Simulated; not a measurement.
`O[SiH]([SiH3])[AlH][Cl]` and `O[SiH]([SiH3])O[SiH3]` differ in one atom or group.

PBE0-D4/def2-TZVP geometries, multiplicity 1. Each molecule was computed in one conformer, which needn't be the lowest.

```csv
property,`O[SiH]([SiH3])[AlH][Cl]`
LUMO energy (ωB97M-V/def2-TZVPP) / eV,-0.45
LUMO energy (PBE/def2-TZVPP) / eV,-2.81
HOMO–LUMO gap (PBE/def2-TZVPP) / eV,3.52
size of the dipole moment (B3LYP/def2-TZVPP) / D,0.98
zero-point energy (PBE0-D4/def2-TZVP) / kJ/mol,148.1
HOMO energy (PBE0/def2-TZVPP) / eV,-7.41
```

Problem. Give the same properties after the change, and the shifts. (Estimate.)

Solution. Computed: 
| property | `O[SiH]([SiH3])O[SiH3]` | shift |
| --- | --- | --- |
| LUMO energy (ωB97M-V/def2-TZVPP) / eV | 1.34 | 1.79 |
| LUMO energy (PBE/def2-TZVPP) / eV | -1.17 | 1.64 |
| HOMO–LUMO gap (PBE/def2-TZVPP) / eV | 5.40 | 1.88 |
| size of the dipole moment (B3LYP/def2-TZVPP) / D | 1.31 | 0.33 |
| zero-point energy (PBE0-D4/def2-TZVP) / kJ/mol | 205.1 | 57.0 |
| HOMO energy (PBE0/def2-TZVPP) / eV | -7.79 | -0.38 |

With PBE0 the HOMO falls by 0.38 eV and the LUMO rises by 1.77 eV, so the gap widens by about 2.15 eV. PBE moves the HOMO by -0.24 eV and ωB97M-V by -0.53 eV. The zero-point energy changes by 57.0 kJ/mol with +6 modes. Dipoles are sizes alone; their direction can turn.

B3LYP here is the variant with VWN-RPA as its local correlation; programs differ in this.

Wall-clock times of runs on species here (11 to 13 atoms): PBE0-D4/def2-TZVPP single point (2 runs), 8 to 10 s each on 2 to 4 threads; PBE0-D4/def2-TZVP vibrational analysis (2 runs), 2.1 to 5.3 min each on 2 to 4 threads, plus one NVIDIA H100 GPU for one of the runs. The processor was Arm Neoverse N1 (where recorded). Some hosts and some GPUs were shared, and the program was a development build.
